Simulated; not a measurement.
Values are calculated unless marked as measured or tabulated.
Exchange energies: the exact (Fock) value of the Kohn-Sham orbitals and density-functional approximations, as 100 (|E| - |E exact|)/|E exact|, negative where the magnitude is too small. Species: Mc [Rn] 5f14 6d10 7s2 7p3; Mt4+ [Rn] 5f14 6d5; Tl+ [Hg]; Li [He] 2s1. Level of theory: non-relativistic Kohn-Sham, PBE, spin-polarised, spherical densities, point nucleus (a radial shooting solver on a logarithmic mesh with Libxc functionals). Every spin shell is full or empty, so the densities are truly spherical. Functionals are evaluated on that one density, not self-consistently.

| functional | Mc | Mt4+ | Tl+ | Li |
|---|---|---|---|---|
| exact (hartree) | -620.459 | -568.731 | -351.880 | -1.77080 |
| LDA | -3.26 | -3.33 | -3.77 | -13.51 |
| B88 | +0.01 | +0.02 | +0.07 | -0.11 |
| APBE | +0.14 | +0.15 | +0.25 | +0.50 |
| TPSS | -0.54 | -0.52 | -0.42 | +0.48 |
| MS2 | -0.72 | -0.71 | -0.66 | +0.62 |
| Tao-Mo | -0.85 | -0.85 | -0.82 | +0.63 |
| TASK | -1.61 | -1.61 | -1.80 | -0.70 |
| MVS | -0.01 | +0.02 | +0.08 | +0.13 |

Timing: 4 timed runs behind this took 0.16 to 0.56 s of wall time each, on one thread (processor not recorded).
